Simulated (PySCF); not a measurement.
Input of a run (PBE0-D3(BJ)/def2-SVP geometry optimisation, gas phase (PySCF 2.14.0)), started from GFN2-xTB:
```
{"job": {"xc": "PBE0", "basis": "def2-SVP", "d3": "d3bj", "grid": 1, "kind": "geom"}, "charge": -1, "multiplicity": 1}
C      2.893076    -0.566095     0.070349
C      1.540274    -0.112820     0.368031
C      0.403408     0.240668     0.570322
Si    -1.261355     0.884050     1.146752
Si    -2.691005    -0.071268    -0.317977
Cl    -0.941324     3.002781     0.319973
H      3.485312    -0.638339     0.987085
H      3.387226     0.136371    -0.604993
H      2.871443    -1.549551    -0.407580
H     -4.052497     0.462217    -0.036163
H     -2.824573    -0.321061    -1.779775
H     -2.808786    -1.467638     0.202081
```

Output (energies in Eh, forces in Eh/bohr):
```
step   0  E = -1156.18443012  max force = 0.033489
step   1  E = -1156.19214945  max force = 0.011806
step   2  E = -1156.19407850  max force = 0.005339
step   3  E = -1156.19565039  max force = 0.003139
step   4  E = -1156.19596993  max force = 0.003435
step   5  E = -1156.19610502  max force = 0.001716
step   6  E = -1156.19613166  max force = 0.000458
step   7  E = -1156.19613815  max force = 0.000488
step   8  E = -1156.19613429  max force = 0.000726
step   9  E = -1156.19614050  max force = 0.000446
optimisation converged
```

**Question.** Summarise the run.

**Answer.** The energy falls by 7.3 kcal/mol over 10 energy and gradient evaluations, the largest force component goes from 0.0335 to 4.5e-04 Eh/bohr, and the atoms move by 0.351 Å rms after alignment. The bond that changes most is Si4–Si5 (ends: silicon bonded to C, Cl and Si; SiH3 silicon), which lengthens by 0.122 Å. Bonds longer at the end by more than 0.005 Å: 9 of 11; shorter: 1. Among the angles that change most is Si4–Si5–H11, from 139.8° to 117.9°. The energy rose by more than 1e-6 Eh at step 8. The first step brought 66 % of the lowering.

**Question.** What are the final bond lengths?

**Answer.** C1–C2 1.454 Å, C2≡C3 1.227 Å, C3–Si4 1.887 Å, Si4–Si5 2.381 Å, Si4–Cl6 2.233 Å, C1–H7 1.105 Å, C1–H8 1.104 Å, C1–H9 1.104 Å, Si5–H10 1.514 Å, Si5–H11 1.511 Å, Si5–H12 1.516 Å. Numbering counts from 1 in the input's order; the species is `Cl[Si-](C#CC)[SiH3]`.

The run used 126 basis functions and 68 SCF cycles in all.

Stationary, but not proved a minimum. The geometry's basis has no diffuse functions, a weakness for an anion.

Cost: the PBE0-D3(BJ)/def2-SVP geometry optimisation behind this (12 atoms in its input) needed 43 s (wall time) on one thread of Arm Neoverse V1, with a peak memory of 0.53 GiB. The host was shared with other jobs, which can slow a run.
